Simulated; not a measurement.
CoC4O4, that is [Co(CO)4]- with one electron fewer. The state is a doublet with charge 0. Geometry r2SCAN-D4/def2-SVPD; atoms count from 1.

```tsv
atom	x (Å)	y (Å)	z (Å)
Co1	-0.287	-0.080	-0.049
C2	1.429	0.400	0.246
O3	2.518	0.705	0.433
C4	-0.038	-1.866	-0.278
O5	0.160	-2.987	-0.417
C6	-0.602	0.927	-1.529
O7	-0.762	1.577	-2.461
C8	-1.003	0.479	1.525
O9	-1.416	0.844	2.531
```

No other spin state of charge 0 was run.

Question: Estimate the Mulliken populations from the PBE0/def2-TZVPD orbitals of the program.

Answer: 
```json
{"atom": "Co1", "charge (e)": "0.00", "spin (α − β)": "1.08", "d electrons": "7.65"}
{"atom": "C2", "charge (e)": "0.14", "spin (α − β)": "0.04", "d electrons": "–"}
{"atom": "O3", "charge (e)": "-0.16", "spin (α − β)": "-0.02", "d electrons": "–"}
{"atom": "C4", "charge (e)": "0.17", "spin (α − β)": "-0.03", "d electrons": "–"}
{"atom": "O5", "charge (e)": "-0.16", "spin (α − β)": "0.00", "d electrons": "–"}
{"atom": "C6", "charge (e)": "0.17", "spin (α − β)": "-0.03", "d electrons": "–"}
{"atom": "O7", "charge (e)": "-0.16", "spin (α − β)": "0.00", "d electrons": "–"}
{"atom": "C8", "charge (e)": "0.17", "spin (α − β)": "-0.03", "d electrons": "–"}
{"atom": "O9", "charge (e)": "-0.16", "spin (α − β)": "0.00", "d electrons": "–"}
```
Mulliken values and Mayer orders depend strongly on the basis. With diffuse functions, as here, like atoms can get unlike values, and bond orders can come out too low or too high.

Question: Where does the spin sit?

Answer: Summed by element: Co 1.08, C -0.06, O -0.02, of 1 unpaired in all. Largest on single atoms: Co1 1.08, C2 0.04, C6 -0.03.

Question: And the Mayer bond orders between bonded heavy atoms (over 0.3)?

Answer: Co1–C2 0.98 (1.81 Å); Co1–C4 1.08 (1.82 Å); Co1–C6 1.08 (1.82 Å); Co1–C8 1.08 (1.82 Å); C2–O3 2.20 (1.15 Å); C4–O5 2.20 (1.15 Å); C6–O7 2.20 (1.15 Å); C8–O9 2.20 (1.15 Å).
